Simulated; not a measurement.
Values are calculated unless marked as measured or tabulated.
Species: Dy+. Configuration: [Xe] 4f10 6s0.5 5f0.5 (fractional occupations, a model configuration).

Code: a radial shooting solver on a logarithmic mesh with Libxc functionals. Model: Dirac Kohn-Sham, PBE, spin-unpolarised, spherical densities, finite nucleus; open shells fill j = l - 1/2 first; Fermi nuclear charge, rms radius 5.2218 fm.

Energy parts (eV):
total: -331076.17
kinetic: 363102.01
electron-nucleus: -815781.60
Hartree: 128794.07
exchange-correlation: -7190.64

Orbitals (lengths in bohr, moments of r in powers of bohr; r(max) is where P^2 peaks):
| orbital | occ. | eigenvalue (eV) | <r^4> | r(max) | <r> | <r^2> | small-component weight |
|---|---|---|---|---|---|---|---|
| 1s1/2 | 2 | -53598.98 | 9.919e-07 | 0.01337 | 0.02112 | 0.0006095 | 6.07e-02 |
| 2s1/2 | 2 | -8927.862 | 0.0001553 | 0.07621 | 0.08922 | 0.009461 | 1.35e-02 |
| 2p1/2 | 2 | -8492.033 | 0.00009556 | 0.05740 | 0.07438 | 0.006846 | 1.35e-02 |
| 2p3/2 | 4 | -7691.825 | 0.0001279 | 0.06342 | 0.08143 | 0.008072 | 1.25e-02 |
| 3s1/2 | 2 | -1993.591 | 0.005959 | 0.2157 | 0.2341 | 0.06276 | 4.31e-03 |
| 3p1/2 | 2 | -1803.306 | 0.005381 | 0.2031 | 0.2238 | 0.05827 | 4.25e-03 |
| 3p3/2 | 4 | -1637.125 | 0.006689 | 0.2157 | 0.2371 | 0.06522 | 3.96e-03 |
| 3d3/2 | 4 | -1309.847 | 0.004769 | 0.1708 | 0.2096 | 0.05170 | 3.84e-03 |
| 3d5/2 | 6 | -1273.559 | 0.005101 | 0.1744 | 0.2138 | 0.05364 | 3.75e-03 |
| 4s1/2 | 2 | -401.0374 | 0.1466 | 0.4945 | 0.5300 | 0.3173 | 1.38e-03 |
| 4p1/2 | 2 | -325.9543 | 0.1659 | 0.4977 | 0.5405 | 0.3327 | 1.30e-03 |
| 4p3/2 | 4 | -288.8391 | 0.2066 | 0.5247 | 0.5711 | 0.3712 | 1.19e-03 |
| 4d3/2 | 4 | -165.1752 | 0.2935 | 0.5299 | 0.6037 | 0.4235 | 1.01e-03 |
| 4d5/2 | 6 | -158.4569 | 0.3154 | 0.5386 | 0.6147 | 0.4388 | 9.85e-04 |
| 5s1/2 | 2 | -57.4697 | 5.456 | 1.160 | 1.302 | 1.910 | 2.80e-04 |
| 5p1/2 | 2 | -37.3006 | 9.460 | 1.268 | 1.469 | 2.455 | 2.18e-04 |
| 5p3/2 | 4 | -32.6031 | 12.53 | 1.351 | 1.573 | 2.817 | 1.91e-04 |
| 4f5/2 | 6 | -12.0663 | 3.529 | 0.5368 | 0.8632 | 1.019 | 5.70e-04 |
| 4f7/2 | 4 | -11.1895 | 4.053 | 0.5421 | 0.8826 | 1.074 | 5.55e-04 |
| 6s1/2 | 0.5 | -10.2141 | 317.6 | 3.154 | 3.593 | 14.53 | 3.85e-05 |
| 5f5/2 | 0.5 | -2.0484 | 18790 | 9.533 | 10.16 | 114.3 | 3.31e-06 |
| 5f7/2 | 0 | -2.0472 | 18850 | 9.541 | 10.17 | 114.5 | 3.40e-06 |

The highest occupied level is 5f5/2 at -2.048 eV. Summed over all electrons, <r^2> = 103.0 bohr^2, which gives a Langevin (diamagnetic) susceptibility term of -81.6 x 10^-6 cm^3/mol.

Timing: the calculation behind this took 0.23 s on one thread (processor not recorded).
